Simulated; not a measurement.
Calculation: B3LYP-D3(BJ)/def2-TZVP. In this run the bonds changed from the drawn structure B=C(B)O. No frequencies were computed at this level; a stability line speaks of the orbitals, not of the geometry.

Input:
```yaml
crystal:
  periodic: [false, false, false]
  atoms:
    - { symbol: B, position_ang: [1.428932, -0.649206, -0.099042] }
    - { symbol: C, position_ang: [0.221398, 0.214668, -0.205676] }
    - { symbol: B, position_ang: [-1.178456, -0.327037, 0.219595] }
    - { symbol: O, position_ang: [0.41301, 1.502373, -0.695535] }
    - { symbol: H, position_ang: [2.241569, -1.468309, 0.057281] }
    - { symbol: H, position_ang: [-1.805616, -1.03129, -0.51875] }
    - { symbol: H, position_ang: [-1.307639, -0.506464, 1.39755] }
    - { symbol: H, position_ang: [-0.013198, 2.265265, -0.155422] }
basis:
  gaussian: { orbitals: def2-tzvp }
hamiltonian:
  xc: b3lyp
  dispersion: d3bj
relax:
  max_steps: 150
```

Output:

```
[...]
reference -4499.98836696 eV, -165.3715222840 hartree; 14, 14 occupied and 134, 134 virtual orbitals, 845 factors
relax step   2: F+E_penalty+E_count = -4500.21117298 eV  Δ(F+E_penalty+E_count) = -4.591e-1 eV  max|allowed force component| = 1.657e0 eV/Å  Δτ_max = 0.1983 Å  (41 SCF iters, accepted)
these checks for a lower state are left out or cut short: starts, cluster_reference, orbital_swaps, neighbouring_geometries, increment
845 factors; their error is unknown
mean field evaluation 32: about -4500.1969 eV, gradient 7.7e-3 eV
mean field -4500.19690111 eV, -165.3791857726 hartree, gradient 8.9e-5 eV, S^2 0.000000; 0 other end points of the search recorded, 0 dependent functions left out
reference -4500.19716493 eV, -165.3791954680 hartree; 14, 14 occupied and 134, 134 virtual orbitals, 845 factors
relax step   3: F+E_penalty+E_count = -4500.42155655 eV  Δ(F+E_penalty+E_count) = -2.104e-1 eV  max|allowed force component| = 5.467e-1 eV/Å  Δτ_max = 0.1020 Å  (34 SCF iters, accepted)
these checks for a lower state are left out or cut short: starts, cluster_reference, orbital_swaps, neighbouring_geometries, increment
845 factors; their error is unknown
mean field -4500.40622264 eV, -165.3868781971 hartree, gradient 1.0e-5 eV, S^2 0.000000; 0 other end points of the search recorded, 0 dependent functions left out
reference -4500.40648545 eV, -165.3868878553 hartree; 14, 14 occupied and 134, 134 virtual orbitals, 845 factors
relax step   4: F+E_penalty+E_count = -4500.63271282 eV  Δ(F+E_penalty+E_count) = -2.112e-1 eV  max|allowed force component| = 1.044e0 eV/Å  Δτ_max = 0.1959 Å  (38 SCF iters, accepted)
these checks for a lower state are left out or cut short: starts, cluster_reference, orbital_swaps, neighbouring_geometries, increment
845 factors; their error is unknown
mean field -4500.60096302 eV, -165.3940347739 hartree, gradient 2.4e-5 eV, S^2 0.000000; 0 other end points of the search recorded, 0 dependent functions left out
reference -4500.60122526 eV, -165.3940444112 hartree; 14, 14 occupied and 134, 134 virtual orbitals, 845 factors
relax step   5: F+E_penalty+E_count = -4500.82851659 eV  Δ(F+E_penalty+E_count) = -1.958e-1 eV  max|allowed force component| = 1.041e0 eV/Å  Δτ_max = 0.1952 Å  (33 SCF iters, accepted)
these checks for a lower state are left out or cut short: starts, cluster_reference, orbital_swaps, neighbouring_geometries, increment
845 factors; their error is unknown
mean field -4500.81211999 eV, -165.4017946495 hartree, gradient 1.6e-5 eV, S^2 0.000000; 0 other end points of the search recorded, 0 dependent functions left out
reference -4500.81238121 eV, -165.4018042494 hartree; 14, 14 occupied and 134, 134 virtual orbitals, 845 factors
relax step   6: F+E_penalty+E_count = -4501.04056051 eV  Δ(F+E_penalty+E_count) = -2.120e-1 eV  max|allowed force component| = 5.210e-1 eV/Å  Δτ_max = 0.1951 Å  (33 SCF iters, accepted)
these checks for a lower state are left out or cut short: starts, cluster_reference, orbital_swaps, neighbouring_geometries, increment
845 factors; their error is unknown
mean field -4500.99814117 eV, -165.4086308017 hartree, gradient 1.6e-5 eV, S^2 0.000000; 0 other end points of the search recorded, 0 dependent functions left out
reference -4500.99840071 eV, -165.4086403396 hartree; 14, 14 occupied and 134, 134 virtual orbitals, 845 factors
relax step   7: F+E_penalty+E_count = -4501.22735628 eV  Δ(F+E_penalty+E_count) = -1.868e-1 eV  max|allowed force component| = 4.841e-1 eV/Å  Δτ_max = 0.2000 Å  (32 SCF iters, accepted)
these checks for a lower state are left out or cut short: starts, cluster_reference, orbital_swaps, neighbouring_geometries, increment
845 factors; their error is unknown
mean field evaluation 64: about -4500.9793 eV, gradient 7.0e0 eV
mean field -4501.17639376 eV, -165.4151814637 hartree, gradient 7.1e-6 eV, S^2 0.000000; 0 other end points of the search recorded, 0 dependent functions left out
reference -4501.17664946 eV, -165.4151908606 hartree; 14, 14 occupied and 134, 134 virtual orbitals, 845 factors
relax step   8: F+E_penalty+E_count = -4501.40738182 eV  Δ(F+E_penalty+E_count) = -1.800e-1 eV  max|allowed force component| = 1.245e0 eV/Å  Δτ_max = 0.1911 Å  (33 SCF iters, accepted)
these checks for a lower state are left out or cut short: starts, cluster_reference, orbital_swaps, neighbouring_geometries, increment
845 factors; their error is unknown
mean field -4501.35485540 eV, -165.4217398081 hartree, gradient 2.5e-5 eV, S^2 0.000000; 0 other end points of the search recorded, 0 dependent functions left out
reference -4501.35510949 eV, -165.4217491455 hartree; 14, 14 occupied and 134, 134 virtual orbitals, 845 factors
relax step   9: F+E_penalty+E_count = -4501.58691247 eV  Δ(F+E_penalty+E_count) = -1.795e-1 eV  max|allowed force component| = 1.402e0 eV/Å  Δτ_max = 0.2000 Å  (38 SCF iters, accepted)
these checks for a lower state are left out or cut short: starts, cluster_reference, orbital_swaps, neighbouring_geometries, increment
845 factors; their error is unknown
mean field -4501.55199316 eV, -165.4289844872 hartree, gradient 2.5e-5 eV, S^2 0.000000; 0 other end points of the search recorded, 0 dependent functions left out
reference -4501.55224495 eV, -165.4289937402 hartree; 14, 14 occupied and 134, 134 virtual orbitals, 845 factors
relax step  10: F+E_penalty+E_count = -4501.78155429 eV  Δ(F+E_penalty+E_count) = -1.946e-1 eV  max|allowed force component| = 1.010e0 eV/Å  Δτ_max = 0.1952 Å  (38 SCF iters, accepted)
these checks for a lower state are left out or cut short: starts, cluster_reference, orbital_swaps, neighbouring_geometries, increment
845 factors; their error is unknown
mean field -4501.71662090 eV, -165.4350344450 hartree, gradient 1.0e-5 eV, S^2 0.000000; 0 other end points of the search recorded, 0 dependent functions left out
reference -4501.71686998 eV, -165.4350435985 hartree; 14, 14 occupied and 134, 134 virtual orbitals, 845 factors
relax step  11: F+E_penalty+E_count = -4501.94002153 eV  Δ(F+E_penalty+E_count) = -1.585e-1 eV  max|allowed force component| = 9.378e-1 eV/Å  Δτ_max = 0.2000 Å  (32 SCF iters, accepted)
these checks for a lower state are left out or cut short: starts, cluster_reference, orbital_swaps, neighbouring_geometries, increment
845 factors; their error is unknown
mean field evaluation 96: about -4501.8998 eV, gradient 5.6e-3 eV
mean field -4501.90092330 eV, -165.4418074333 hartree, gradient 8.7e-6 eV, S^2 0.000000; 0 other end points of the search recorded, 0 dependent functions left out
reference -4501.90117111 eV, -165.4418165402 hartree; 14, 14 occupied and 134, 134 virtual orbitals, 845 factors
relax step  12: F+E_penalty+E_count = -4502.11450424 eV  Δ(F+E_penalty+E_count) = -1.745e-1 eV  max|allowed force component| = 1.688e0 eV/Å  Δτ_max = 0.1996 Å  (37 SCF iters, accepted)
these checks for a lower state are left out or cut short: starts, cluster_reference, orbital_swaps, neighbouring_geometries, increment
845 factors; their error is unknown
mean field -4502.10977979 eV, -165.4494827675 hartree, gradient 2.2e-5 eV, S^2 0.000000; 0 other end points of the search recorded, 0 dependent functions left out
reference -4502.11002703 eV, -165.4494918534 hartree; 14, 14 occupied and 134, 134 virtual orbitals, 845 factors
relax step  13: F+E_penalty+E_count = -4502.32204708 eV  Δ(F+E_penalty+E_count) = -2.075e-1 eV  max|allowed force component| = 1.634e0 eV/Å  Δτ_max = 0.1492 Å  (31 SCF iters, accepted)
these checks for a lower state are left out or cut short: starts, cluster_reference, orbital_swaps, neighbouring_geometries, increment
845 factors; their error is unknown
mean field -4502.27192565 eV, -165.4554415180 hartree, gradient 1.1e-5 eV, S^2 0.000000; 0 other end points of the search recorded, 0 dependent functions left out
reference -4502.27217442 eV, -165.4554506601 hartree; 14, 14 occupied and 134, 134 virtual orbitals, 845 factors
relax step  14: F+E_penalty+E_count = -4502.47993649 eV  Δ(F+E_penalty+E_count) = -1.579e-1 eV  max|allowed force component| = 1.532e0 eV/Å  Δτ_max = 0.1929 Å  (36 SCF iters, accepted)
these checks for a lower state are left out or cut short: starts, cluster_reference, orbital_swaps, neighbouring_geometries, increment
845 factors; their error is unknown
mean field -4502.15548078 eV, -165.4511622482 hartree, gradient 1.1e-5 eV, S^2 0.000000; 0 other end points of the search recorded, 0 dependent functions left out
reference -4502.15572851 eV, -165.4511713518 hartree; 14, 14 occupied and 134, 134 virtual orbitals, 845 factors
relax step  15: F+E_penalty+E_count = -4502.36399633 eV  Δ(F+E_penalty+E_count) = +1.159e-1 eV  max|allowed force component| = 3.837e0 eV/Å  Δτ_max = 0.2000 Å  (36 SCF iters, rejected (line search))
these checks for a lower state are left out or cut short: starts, cluster_reference, orbital_swaps, neighbouring_geometries, increment
845 factors; their error is unknown
mean field evaluation 128: about -4502.3849 eV, gradient 2.3e-4 eV
mean field -4502.38485624 eV, -165.4595916408 hartree, gradient 1.2e-5 eV, S^2 0.000000; 0 other end points of the search recorded, 0 dependent functions left out
reference -4502.38510541 eV, -165.4596007976 hartree; 14, 14 occupied and 134, 134 virtual orbitals, 845 factors
relax step  16: F+E_penalty+E_count = -4502.59400325 eV  Δ(F+E_penalty+E_count) = -1.141e-1 eV  max|allowed force component| = 5.875e-1 eV/Å  Δτ_max = 0.0975 Å  (31 SCF iters, accepted)
these checks for a lower state are left out or cut short: starts, cluster_reference, orbital_swaps, neighbouring_geometries, increment
845 factors; their error is unknown
mean field -4502.35989741 eV, -165.4586744207 hartree, gradient 1.4e-5 eV, S^2 0.000000; 0 other end points of the search recorded, 0 dependent functions left out
reference -4502.36014602 eV, -165.4586835568 hartree; 14, 14 occupied and 134, 134 virtual orbitals, 845 factors
relax step  17: F+E_penalty+E_count = -4502.56974061 eV  Δ(F+E_penalty+E_count) = +2.426e-2 eV  max|allowed force component| = 7.288e-1 eV/Å  Δτ_max = 0.0866 Å  (31 SCF iters, rejected (line search))
these checks for a lower state are left out or cut short: starts, cluster_reference, orbital_swaps, neighbouring_geometries, increment
845 factors; their error is unknown
mean field -4502.40148712 eV, -165.4602028143 hartree, gradient 1.1e-5 eV, S^2 0.000000; 0 other end points of the search recorded, 0 dependent functions left out
reference -4502.40173632 eV, -165.4602119724 hartree; 14, 14 occupied and 134, 134 virtual orbitals, 845 factors
relax step  18: F+E_penalty+E_count = -4502.61021048 eV  Δ(F+E_penalty+E_count) = -1.621e-2 eV  max|allowed force component| = 1.529e-1 eV/Å  Δτ_max = 0.0418 Å  (32 SCF iters, accepted)
these checks for a lower state are left out or cut short: starts, cluster_reference, orbital_swaps, neighbouring_geometries, increment
845 factors; their error is unknown
mean field -4502.40360827 eV, -165.4602807650 hartree, gradient 1.1e-5 eV, S^2 0.000000; 0 other end points of the search recorded, 0 dependent functions left out
reference -4502.40385737 eV, -165.4602899196 hartree; 14, 14 occupied and 134, 134 virtual orbitals, 845 factors
relax step  19: F+E_penalty+E_count = -4502.61220902 eV  Δ(F+E_penalty+E_count) = -1.999e-3 eV  max|allowed force component| = 6.473e-2 eV/Å  Δτ_max = 0.0175 Å  (33 SCF iters, accepted)
these checks for a lower state are left out or cut short: starts, cluster_reference, orbital_swaps, neighbouring_geometries, increment
845 factors; their error is unknown
mean field -4502.40374926 eV, -165.4602859463 hartree, gradient 1.1e-5 eV, S^2 0.000000; 0 other end points of the search recorded, 0 dependent functions left out
reference -4502.40399841 eV, -165.4602951025 hartree; 14, 14 occupied and 134, 134 virtual orbitals, 845 factors
relax step  20: F+E_penalty+E_count = -4502.61234636 eV  Δ(F+E_penalty+E_count) = -1.373e-4 eV  max|allowed force component| = 2.683e-2 eV/Å  Δτ_max = 0.0044 Å  (33 SCF iters, accepted)
these checks for a lower state are left out or cut short: starts, cluster_reference, orbital_swaps, neighbouring_geometries, increment
845 factors; their error is unknown
mean field evaluation 160: about -4502.4045 eV, gradient 3.4e-1 eV
mean field -4502.40374415 eV, -165.4602857587 hartree, gradient 1.1e-5 eV, S^2 0.000000; 0 other end points of the search recorded, 0 dependent functions left out
reference -4502.40399332 eV, -165.4602949155 hartree; 14, 14 occupied and 134, 134 virtual orbitals, 845 factors
relax step  21: F+E_penalty+E_count = -4502.61236191 eV  Δ(F+E_penalty+E_count) = -1.556e-5 eV  max|allowed force component| = 1.440e-3 eV/Å  Δτ_max = 0.0017 Å  (34 SCF iters, accepted)
845 factors; their error is unknown
mean field -4502.40374415 eV, -165.4602857587 hartree, gradient 1.1e-5 eV, S^2 0.000000; 1 other end points of the search recorded, 0 dependent functions left out
reference -4502.40399332 eV, -165.4602949155 hartree; 14, 14 occupied and 134, 134 virtual orbitals, 845 factors
Total energy: -4502.61261108 eV, -165.4679614769 hartree
Atom 0 at     0.787670    -0.738007     0.275407 Å, force     0.000734    -0.001126     0.000164 eV/Å
Atom 1 at     0.238014     0.476889    -0.258366 Å, force     0.000419     0.001440     0.001295 eV/Å
Atom 2 at    -0.877141    -0.285413     0.233093 Å, force    -0.001143    -0.001143     0.000300 eV/Å
Atom 3 at     0.625272     1.613062    -0.853471 Å, force     0.000050     0.000696    -0.001346 eV/Å
Atom 4 at     1.698640    -1.446083     0.523352 Å, force    -0.000256    -0.000166     0.000060 eV/Å
Atom 5 at    -2.035075    -0.420956     0.423507 Å, force    -0.000170    -0.000312     0.000143 eV/Å
Atom 6 at    -0.290567    -1.360718     0.694438 Å, force     0.000047     0.000177    -0.000326 eV/Å
Atom 7 at    -0.146814     2.161227    -1.037960 Å, force     0.000318     0.000434    -0.000290 eV/Å
Dipole moment:    -0.296849     0.041376     0.011680 e Å
```

Cost: very roughly 2.0 core-minutes.
